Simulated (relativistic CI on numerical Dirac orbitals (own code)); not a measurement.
Line list: Forbidden lines, Th23+

These numbers are calculated, not measured: Dirac-Coulomb-Breit CI, KLI orbitals optimised for each configuration, model QED (radiative potential, 1s self-energy scaled to tabulated hydrogen-like ionisation energies), unscaled Slater integrals (own radial code, finite nucleus).

Configuration list (outside the closed core [Kr] 4d10): 4f¹⁴5s²5p⁵, 4f¹⁴5s5p⁶, 4f¹⁴5s²5p⁴5d, 4f¹⁴5s5p⁵5d, 4f¹⁴5s²5p⁴5f, 4f¹³5s²5p⁶, 4f¹⁴5s5p⁵5f, 4f¹⁴5s²5p⁴5g, 4f¹⁴5p⁶5d, 4f¹⁴5s²5p⁴6s, 4f¹⁴5s5p⁴5d², 4f¹⁴5s5p⁵5g, 4f¹⁴5s²5p³5d5f, 4f¹⁴5s²5p⁴6p, 4f¹³5s²5p⁵5d, 4f¹⁴5p⁶6s, 4f¹⁴5p⁶5f, 4f¹⁴5s5p⁵6s, 4f¹⁴5s²5p⁴6d, 4f¹⁴5s5p⁴5d6s, 4f¹⁴5s²5p³5f6s, 4f¹⁴5s5p⁵6p, 4f¹⁴5s²5p³5d², 4f¹⁴5s²5p²5d³, 4f¹⁴5s5p³5d³, 4f¹⁴5s²5p²5d²5f, 4f¹⁴5s5p³5d²5f, 4f¹⁴5p⁵5d², 4f¹⁴5p⁴5d³, 4f¹⁴5p⁴5d²5f, 4f¹³5p⁶5d², 4f¹⁴5s²5p³5d6s, 4f¹⁴5s²5p²5d²6s, 4f¹⁴5s5p³5d²6s, 4f¹⁴5s²5p²5d5f6s, 4f¹⁴5s5p³5d5f6s, 4f¹⁴5s²5p³6s², 4f¹⁴5s²5p²5d6s², 4f¹⁴5s5p³5d6s², 4f¹⁴5s²5p²5f6s², 4f¹⁴5s5p³5f6s². Double excitations out of closed p, d and f shells are left out; levels of such configurations are missing from the list, as are those of other unlisted configurations, and high levels can miss mixing partners. These lack a partner that the ground configuration has and come out too high: 4f¹⁴5s²5p⁴5g, 4f¹⁴5s5p⁵5g, 4f¹⁴5s²5p⁴6p, 4f¹³5s²5p⁵5d, 4f¹⁴5s²5p⁴6d.

```tsv
λ vac (Å)	Lower	Upper	Type	A (s⁻¹)	gf	Branching (%)
59.828	4f¹⁴5s²5p⁴5d ⁴F7/2 [6]	4f¹³5s²5p⁵5d ²H11/2 [223]	E2	2.13e+06	1.37e-05	2.8
200.50	4f¹⁴5s²5p⁴5d ²F7/2 [8]	4f¹⁴5s²5p⁴5d ²F7/2 [27]	M1	1.82e+05	8.79e-06	16.1
202.65	4f¹⁴5s²5p⁴5d ⁴F9/2 [9]	4f¹⁴5s²5p⁴5d ²F7/2 [27]	M1	5.54e+05	2.73e-05	49.0
214.60	4f¹⁴5s²5p⁴5d ²F7/2 [8]	4f¹⁴5s²5p⁴5d ²G9/2 [22]	E2	5.75e+04	3.97e-06	5.9
214.60	4f¹⁴5s²5p⁴5d ²F7/2 [8]	4f¹⁴5s²5p⁴5d ²G9/2 [22]	M1	1.47e+05	1.02e-05	15.1
215.79	4f¹⁴5s²5p⁴5d ⁴D5/2 [4]	4f¹⁴5s²5p⁴5d ²G7/2 [18]	M1	1.04e+05	5.80e-06	11.1
217.07	4f¹⁴5s²5p⁴5d ⁴F9/2 [9]	4f¹⁴5s²5p⁴5d ²G9/2 [22]	E2	8.62e+04	6.09e-06	8.9
217.07	4f¹⁴5s²5p⁴5d ⁴F9/2 [9]	4f¹⁴5s²5p⁴5d ²G9/2 [22]	M1	6.45e+05	4.56e-05	66.3
222.03	4f¹⁴5s²5p⁴5d ⁴F7/2 [6]	4f¹⁴5s²5p⁴5d ²G7/2 [18]	E2	8.65e+04	5.12e-06	9.2
222.03	4f¹⁴5s²5p⁴5d ⁴F7/2 [6]	4f¹⁴5s²5p⁴5d ²G7/2 [18]	M1	6.39e+05	3.78e-05	68.1
222.46	4f¹⁴5s²5p⁵ ²P°3/2 [1]	4f¹⁴5s²5p⁵ ²P°1/2 [2]	E2	2.19e+05	3.25e-06	12.4
222.46	4f¹⁴5s²5p⁵ ²P°3/2 [1]	4f¹⁴5s²5p⁵ ²P°1/2 [2]	M1	1.55e+06	2.30e-05	87.6
222.79	4f¹⁴5s²5p³5d² ⁴G°11/2 [42]	4f¹⁴5s²5p³5d² ²I°13/2 [116]	M1	2.37e+05	2.46e-05	66.4
228.99	4f¹⁴5s²5p⁴5d ²F7/2 [8]	4f¹⁴5s²5p⁴5d ⁴D7/2 [19]	M1	4.41e+05	2.77e-05	27.3
231.30	4f¹⁴5s²5p⁴5d ²D5/2 [11]	4f¹⁴5s²5p⁴5d ²F7/2 [27]	M1	1.46e+05	9.38e-06	12.9
231.35	4f¹⁴5s²5p³5d² ⁴G°11/2 [53]	4f¹⁴5s²5p³5d² ⁴H°13/2 [143]	M1	2.10e+05	2.36e-05	60.8
231.81	4f¹⁴5s²5p⁴5d ⁴F9/2 [9]	4f¹⁴5s²5p⁴5d ⁴D7/2 [19]	E2	6.96e+04	4.49e-06	4.3
231.81	4f¹⁴5s²5p⁴5d ⁴F9/2 [9]	4f¹⁴5s²5p⁴5d ⁴D7/2 [19]	M1	6.24e+05	4.02e-05	38.6
270.07	4f¹⁴5s²5p⁴5d ²D5/2 [11]	4f¹⁴5s²5p⁴5d ⁴D7/2 [19]	M1	1.08e+05	9.46e-06	6.7
301.60	4f¹⁴5s²5p⁴5d ²D5/2 [13]	4f¹⁴5s²5p⁴5d ⁴D7/2 [19]	M1	2.94e+05	3.21e-05	18.2
```

Terms are leading LS components. Brackets give the number of a level in order of energy, since labels repeat. The list gives strong lines, with weight on those to low levels, among the lowest 400 of 10861 levels, so that lines to higher ones, which can be the strongest, are missing. Levels whose partners in the same complex of configurations lie outside the list can be far off, and so can their lines. Rates are taken at the computed energies, electric ones in the length gauge.

At this charge energies of transitions that change n are usually good to better than 1 %, and those within a shell (Δn = 0) to a few per cent.

LS names give the leading component of a level, which can be under half, so a name can repeat, a term be missing and a line seem to break the LS rules.

Cost: the calculation behind this needed 22 s of wall time on one thread of Arm Neoverse V2. The host was shared with other jobs, which can slow a run.
